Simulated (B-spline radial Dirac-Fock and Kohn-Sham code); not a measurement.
**Form factor and incoherent scattering function of Cm²⁵⁺**

System: curium as Cm²⁵⁺, 1s2 2s2 2p6 3s2 3p6 3d10 4s2 4p6 4d10 4f14 5s2 5p6 5d3.

Calculated with a radial finite-basis atomic code, using Dirac-Fock orbitals of the configuration average with a finite nucleus. f₀ is the Fourier transform of the spherical electron density, S the Waller-Hartree incoherent function, and s = sin θ/λ.

| s (Å⁻¹) | f₀ | S |
| --- | --- | --- |
| 0 | 71.000 | 0.000 |
| 0.07 | 70.659 | 0.287 |
| 0.08 | 70.555 | 0.373 |
| 0.1 | 70.307 | 0.579 |
| 0.11 | 70.163 | 0.698 |
| 0.13 | 69.837 | 0.966 |
| 0.16 | 69.253 | 1.440 |
| 0.18 | 68.804 | 1.799 |
| 0.22 | 67.770 | 2.611 |
| 0.25 | 66.885 | 3.289 |
| 0.3 | 65.226 | 4.522 |
| 0.35 | 63.375 | 5.844 |
| 0.41 | 60.960 | 7.496 |
| 0.48 | 57.969 | 9.453 |
| 0.57 | 54.018 | 11.946 |
| 0.66 | 50.124 | 14.372 |
| 0.78 | 45.248 | 17.479 |
| 0.92 | 40.205 | 20.876 |
| 1.08 | 35.328 | 24.374 |
| 1.26 | 30.794 | 27.781 |
| 1.48 | 26.281 | 31.351 |
| 1.74 | 22.067 | 35.071 |
| 2.04 | 18.486 | 38.955 |

f₀ starts at the number of electrons, 71, and has fallen to half at s ≈ 1.07 Å⁻¹. The sum of ⟨r²⟩ over the electrons is 9.493 bohr².
